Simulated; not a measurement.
`O[Si@H]1[SbH][C@@H]1Cl`. Charge 0, multiplicity 1. Sb takes the def2 core potential.

Cartesian coordinates in Å:
```
O -0.052 -1.650 -1.423
Si 0.171 -0.184 -0.721
Sb -1.789 1.137 0.107
C -0.099 -0.018 1.097
Cl 1.020 0.803 2.170
H 0.703 -2.240 -1.480
H 1.359 0.540 -1.226
H -0.747 2.475 -0.125
H -0.566 -0.862 1.601
```

Problem. What are the harmonic wavenumbers in cm⁻¹ at PBE0-D4/def2-TZVP (finite differences of forces, unscaled)? (An estimate is asked.)

Solution. Computed: 120, 148, 157, 178, 242, 336, 397, 466, 554, 597, 686, 775, 828, 847, 879, 962, 1190, 1953, 2243, 3146, 3895.

Problem. Is this a minimum?

Solution. Yes, all 21 modes are real.

Problem. Give the ideal-gas thermochemistry at 298.15 K and 1 bar (rigid rotor, harmonic oscillator; point group C1, symmetry number 1).

Solution. Zero-point energy 123.2 kJ/mol; H(298) − E = 145.8 kJ/mol; entropy 373.7 J/(mol·K), of which translation 176.0, rotation 123.7, vibration 74.0; G(298) − E = 34.4 kJ/mol.

Wall times of runs on this molecule (9 atoms): PBE0-D4/def2-TZVP relaxation, 45 s; PBE0-D4/def2-TZVP vibrational analysis, 2.5 min. They ran on 4 threads (processor not recorded). The program was a development build.
